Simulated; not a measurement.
Program: an electronic-structure code.

Input:

```yaml
crystal:
  lattice:
    - [6.214465, 0.0, 0.0]
    - [0.0, 6.214465, 0.0]
    - [0.0, 0.0, 6.214465]
  atoms:
    - { symbol: O, position: [0.47839441, 0.48812678, 0.82472753] }
    - { symbol: H, position: [0.48634088, 0.63557966, 0.77439773] }
    - { symbol: H, position: [0.43337099, 0.3931695, 0.71556681] }
    - { symbol: O, position: [0.24843895, 0.33297829, 0.46014944] }
    - { symbol: H, position: [0.24883538, 0.4268977, 0.32227137] }
    - { symbol: H, position: [0.30699045, 0.18218001, 0.43879809] }
    - { symbol: O, position: [0.44273362, 0.88812899, 1.06155321] }
    - { symbol: H, position: [0.40640545, 0.73597385, 1.12047795] }
    - { symbol: H, position: [0.29589371, 0.93693633, 0.99739234] }
    - { symbol: O, position: [0.66990376, 0.32000146, 0.33242426] }
    - { symbol: H, position: [0.81460206, 0.34493959, 0.39806075] }
    - { symbol: H, position: [0.67422923, 0.31349081, 0.16880697] }
    - { symbol: O, position: [0.19838968, 0.54798025, 0.11467533] }
    - { symbol: H, position: [0.3316998, 0.5077324, 0.00648913] }
    - { symbol: H, position: [0.09772992, 0.63375678, 0.03458291] }
    - { symbol: O, position: [0.70104348, 0.91037146, 0.46312878] }
    - { symbol: H, position: [0.81575363, 0.88412383, 0.35963545] }
    - { symbol: H, position: [0.62974686, 1.03447465, 0.42522844] }
    - { symbol: S, position: [-0.04251688, 0.06264259, 0.85712037] }
    - { symbol: H, position: [-0.1402555, -0.05013328, 0.66721995] }
    - { symbol: H, position: [-0.20054571, -0.03170044, 0.97602861] }
basis:
  ecutwfc: 420.0
kpoints:
  mp_grid: { grid: [1, 1, 1] }
hamiltonian:
  xc: lda
scf:
  occupations: { method: fermi_dirac, width: 0.02 }
  lower_state_search: "off"
  max_iter: 74
md:
  timestep: 0.75
  n_steps: 25
  ensemble: langevin
  temperature: 1000.0
  initial_velocities: maxwell_boltzmann
  seed: 284583
  nose_hoover: { tau: 50.0, chain_length: 1 }
```

Launched with:

```bash
$ dft run input.yaml --threads 1 --pin off --max-ram 3072MiB --backend cpu --events-out ev --progress --plain --runs-dir out
```

Does this input run?

The program refused the input.

```
Error: YAML parse error: error: line 41 column 13: unknown variant `langevin`, expected one of nve, nve_milne, nvt_langevin, nvt_nose_hoover, npt_langevin
  --> <input>:41:13
   |
39 |   timestep: 0.75
40 |   n_steps: 25
41 |   ensemble: langevin
   |             ^ unknown variant `langevin`, expected one of nve, nve_milne, nvt_langevin, nvt_nose_hoover, npt_langevin
42 |   temperature: 1000.0
43 |   initial_velocities: maxwell_boltzmann
```

Time and hardware: the LDA dynamics run behind this (21 atoms in its input) lasted 0.03 s of wall time on one thread of AMD EPYC 7B13 (Zen 3). The host was shared, so the time is rough. The program was a development build.
